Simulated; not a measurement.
Fm2+, configuration [Rn] 5f12. Calculated with a radial shooting solver on a logarithmic mesh with Libxc functionals: Dirac Kohn-Sham, AM05, spin-unpolarised, spherical densities, finite nucleus; open shells are shared between the two j in proportion to 2j + 1; Fermi nuclear charge, rms radius 5.89 fm (estimated from 0.836 A^(1/3) + 0.57 fm).

Radial electron density D(r) = 4 pi r^2 rho(r):

r (bohr),D(r) (e/bohr)
0.001513,58.44
0.002067,80.40
0.002846,106.8
0.003888,133.1
0.005312,154.3
0.007315,163.6
0.009994,157.3
0.01365,144.2
0.0188,145.0
0.02569,171.3
0.03509,196.7
0.04833,182.2
0.06602,161.1
0.09092,187.5
0.1242,182.1
0.1697,130.3
0.2337,143.3
0.3192,119.6
0.4361,60.08
0.6006,51.17
0.8206,37.37
1.121,21.22
1.544,10.80
2.109,3.671
2.904,0.6340
3.968,0.05445
5.421,0.002065

D(r) has 4 maxima, at r = 0.00743, 0.0371, 0.105, 0.255 bohr, and minima at 0.0160, 0.0655, 0.184 bohr, inside which lie 2.13, 10.80, 30.32 electrons.

Run time: the calculation behind this took 0.29 s (wall time) on one thread (processor not recorded).
